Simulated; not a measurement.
Fm, 100 electrons, occupied as [Rn] 5f12 7s2.

All-electron calculation, Dirac Kohn-Sham, exchange-only B88, spin-unpolarised, spherical densities, finite nucleus; open shells fill j = l - 1/2 first; Fermi nuclear charge, rms radius 5.89 fm (estimated from 0.836 A^(1/3) + 0.57 fm). Program: a radial shooting solver on a logarithmic mesh with Libxc functionals.

Energy parts (eV):
total: -949054.95
kinetic: 1221633.21
electron-nucleus: -2505410.90
Hartree: 349873.33
exchange: -15150.59

Orbitals (lengths in bohr, moments of r in powers of bohr; r(max) is where P^2 peaks):
orbital,occ.,eigenvalue (eV),r(max)
1s1/2,2,-142146.5,0.006922
2s1/2,2,-27426.86,0.04254
2p1/2,2,-26568.06,0.02951
2p3/2,4,-20720.56,0.03955
3s1/2,2,-7099.903,0.1207
3p1/2,2,-6697.214,0.1110
3p3/2,4,-5320.756,0.1307
3d3/2,4,-4685.290,0.09982
3d5/2,6,-4420.780,0.1049
4s1/2,2,-1890.541,0.2676
4p1/2,2,-1702.340,0.2626
4p3/2,4,-1328.691,0.2998
4d3/2,4,-1031.040,0.2864
4d5/2,6,-964.7024,0.2967
4f5/2,6,-572.4083,0.2475
4f7/2,8,-553.9840,0.2519
5s1/2,2,-432.2344,0.5443
5p1/2,2,-354.2740,0.5550
5p3/2,4,-257.4361,0.6292
5d3/2,4,-143.2089,0.6658
5d5/2,6,-128.8966,0.6890
5f5/2,6,-4.8127,0.8180
5f7/2,6,-2.8668,0.8360
6s1/2,2,-58.3532,1.143
6p1/2,2,-35.2768,1.238
6p3/2,4,-20.7401,1.463
7s1/2,2,-3.4534,3.222

The highest occupied level is 5f7/2 at -2.867 eV. For comparison, the ionisation energy in NIST's Atomic Spectra Database is 6.5 eV (semi-empirical). In exact Kohn-Sham theory the highest level is minus the ionisation energy, but local and semilocal functionals leave it too shallow, through self-interaction and a potential that decays too fast; potentials with the right tail come closer. The density falls to 0.001 e/bohr^3 at r = 5.05 bohr. Summed over all electrons, <r^2> = 90.11 bohr^2, which gives a Langevin (diamagnetic) susceptibility term of -71.4 x 10^-6 cm^3/mol. The electron density at the nucleus is 1.218e+07 e/bohr^3.

Beside tabulated values, note that spin-unpolarised runs miss the spin-polarisation part of the exchange energy of open shells.

Cost: the calculation behind this took 0.23 s of wall time on one thread (processor not recorded).
